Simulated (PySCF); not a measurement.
C9H6O.
Structure used (PBE0-D3(BJ)/def2-SVP), in Å, numbered top down from 1:
```
atom  x, y, z in Å
C1     1.969    2.350   -2.002
C2     1.630    1.240   -1.655
C3     1.252   -0.119   -1.274
O4     1.747   -1.070   -1.841
C5     0.247   -0.267   -0.187
C6    -0.152   -1.563    0.166
C7    -1.085   -1.753    1.178
C8    -1.623   -0.650    1.845
C9    -1.229    0.642    1.497
C10   -0.297    0.835    0.481
H11    2.278    3.330   -2.321
H12    0.289   -2.404   -0.374
H13   -1.396   -2.763    1.452
H14   -2.356   -0.799    2.642
H15   -1.651    1.503    2.021
H16    0.018    1.844    0.202
```

Computed, not measured: TDDFT CAM-B3LYP/def2-SVPD, vertical, gas phase, core orbitals frozen in the response (PySCF).

Kohn–Sham orbitals with the atoms that hold most of them (Löwdin shares over 4%, at most four atoms; ? is withheld):

```csv
orbital,ε (eV),atoms
HOMO-3,-10.09,"C2 38%, C1 38%, O4 13%, C3 7%"
HOMO-2,-9.43,"O4 62%, C2 11%, C3 9%, C1 7%"
HOMO-1,-9.00,?
HOMO,-8.94,?
LUMO,?,"O4 21%, C3 21%, C1 10%, C8 8%"
LUMO+1,0.42,"C7 20%, C10 20%, C9 15%, C6 14%"
LUMO+2,1.00,"C1 13%, C5 13%, C8 13%, C2 12%"
```

(1) Give the leading atoms of the HOMO-1.

(2) Give the leading atoms of the HOMO.

(3) What is the LUMO energy, and the HOMO–LUMO gap?

Results:

(1) C7 (bonded to 2 C and H) 24%; C10 (bonded to 2 C and H) 22%; C5 (bonded to 3 C) 14%; C8 (bonded to 2 C and H) 14%.

(2) C9 (bonded to 2 C and H) 22%; C6 (bonded to 2 C and H) 21%; C5 (bonded to 3 C) 15%; C8 (bonded to 2 C and H) 15%.

(3) ε(LUMO) = -1.31 eV; the gap is 7.63 eV (0.2805 hartree).

Question: How does S1 compare with the orbital gap of 7.63 eV?

Answer: S1 is at 3.80 eV (f = 0.0000), 3.83 eV below the gap, made of HOMO-2→LUMO (91%). Its leading pair isn't HOMO and LUMO; the energies of that pair differ by 8.11 eV. Without the coupling terms of the response equations the lowest excitation would equal the gap.

Next come S2 at 4.79 eV (f 0.014), HOMO-1→LUMO (45%), HOMO→LUMO (39%), HOMO→LUMO+1 (9%); S3 at 5.01 eV (f 0.046), HOMO-4→LUMO (72%), HOMO→LUMO (9%), HOMO-4→LUMO+2 (8%); S4 at 5.03 eV (f 0.260), HOMO→LUMO (43%), HOMO-1→LUMO (34%), HOMO-4→LUMO (13%); S5 at 5.70 eV (f 0.052), HOMO-3→LUMO (73%).

Hardware: an Intel Xeon Platinum 8559C with one thread (shared host). Cost: 7.1 min wall, 1.4 GiB resident at most.

One conformer stands for the species.
